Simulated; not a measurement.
Reactions of CH6ClFSi2, SMILES `F[SiH2]C[SiH2]Cl`.

Program: an electronic-structure code. Geometries: PBE0-D4/def2-TZVP. ΔE: electronic, gas phase. CCSD(T)/CBS adds triple-zeta CCSD(T) − MP2 to the extrapolated MP2 energy (def2 sets, frozen cores). This one scheme is used for every species. def2 core potentials past Kr. For Sn outer-core shells are correlated without core-valence functions, which leaves a few kJ/mol of doubt a bond. One conformer a species, not always the lowest.

Q: Order these by ΔE at CCSD(T)/CBS, lowest first. (Estimate.)
A. `F[SiH2]C[SiH2]Cl` + `N[Si](Cl)(Cl)Cl` → `Cl[SiH2]N[Si](Cl)(Cl)Cl` + `C[SiH2]F`
B. `F[SiH2]C[SiH2]Cl` + `[F][SnH3]` → `F[SiH2][CH2][SnH2][F]` + `[SiH3]Cl`
C. `F[SiH2]C[SiH2]Cl` + PH₃ → `F[SiH2]P` + `C[SiH2]Cl`
D. `F[SiH2]C[SiH2]Cl` + `CN[SiH3]` → `CN([SiH3])[SiH2]F` + `C[SiH2]Cl`
E. `F[SiH2]C[SiH2]Cl` + `[SiH3]P` → `F[SiH2]P[SiH3]` + `C[SiH2]Cl`

A: D (-0.75 eV), A (-0.61 eV), E (-0.18 eV), C (-0.09 eV), B (+0.04 eV).

Largest T1 diagnostic: 0.014, for `[F][SnH3]`.

Wall times of runs on species here: PBE0-D4/def2-TZVP vibrational analysis (11 runs), 8.5 s to 3.6 min each. They ran on 2 to 4 threads of various AMD EPYC and Arm Neoverse processors (where recorded). Some shared hosts; development build.
